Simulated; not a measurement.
Reactions of C$_{3}$H$_{8}$BN, SMILES `BC(C)C=N`.

Calculated with an electronic-structure code (gas phase, PBE0-D4/def2-TZVP geometries, no zero-point term in ΔE). CCSD(T)/CBS is the MP2 limit (def2-TZVPP, def2-QZVPP) plus CCSD(T) − MP2 in def2-TZVPP, frozen cores. This one scheme is used for every species, atoms too. Double bonds are as drawn, so ΔE can hold a change between cis and trans. Functionals use def2-TZVPP. B3LYP here is the variant with VWN-RPA as its local correlation; programs differ in this. No spin–orbit coupling; open shells (•) take unrestricted orbitals. Spin–orbit coupling would lower the free atoms: a little for B, C. For Ge outer-core shells are correlated without core-valence functions, so the limit isn't a true one: a few kJ/mol of doubt a bond, and 10 to 20 or more in all where bonds break to atoms. Scalar relativity is left out up to krypton. Each species was taken in one conformer, which may not be the lowest.

```tsv
reaction	CCSD(T)/CBS(def2) (kJ/mol)
`BC(C)C=N` + `O/C=C\Cl` → `C/C(O)=C/Cl` + `BCC=N`	?
`BC(C)C=N` + `[SiH3]BN[SiH3]` → `CN([SiH3])B[SiH3]` + `BCC=N`	27
`BC(C)C=N` + H₂ → `BCC=N` + CH₄	-73
`BC(C)C=N` + `F[SiH]([SiH3])O[SiH3]` → `B[SiH]([SiH3])O[SiH3]` + `CC(F)C=N`	238
`BC(C)C=N` → `BNC(=C)C`	?
`BC(C)C=N` + GeH₄ → `B[CH]([GeH3])C=N` + CH₄	-69
`BC(C)C=N` → B• + 3 C• + 8 H• + N•	5020
`BC(C)C=N` + `O=C=CF` → `BC=C=O` + `CC(F)C=N`	?
`BC(C)C=N` + `[SiH3]/C=C/[SiH3]` → `B/C=C/[SiH3]` + `CC([SiH3])C=N`	-15
```

**Question.** Fill in the missing values. (Best estimate.)

**Answer.** The calculation gave: `BC(C)C=N` + `O/C=C\Cl` → `C/C(O)=C/Cl` + `BCC=N`: -29.3 kJ/mol; `BC(C)C=N` → `BNC(=C)C`: -159.7 kJ/mol; `BC(C)C=N` + `O=C=CF` → `BC=C=O` + `CC(F)C=N`: -174.8 kJ/mol.

Largest T1 diagnostic: 0.017, for `BC=C=O`.

Wall-clock times of runs on species here (2 to 15 atoms): PBE0-D4/def2-TZVPP single point (19 runs), 0.05 to 6.5 s each on 2 to 4 threads, plus one NVIDIA H100 GPU for one of the runs; CCSD(T)/def2-TZVPP single point (19 runs), 0.1 s to 11 min each on 2 to 4 threads, plus one NVIDIA H100 GPU for 2 of the runs. They ran on various AMD EPYC, Arm Neoverse and Intel Xeon processors (where recorded). Some hosts and some GPUs were shared, so the times are rough. The program was a development build.
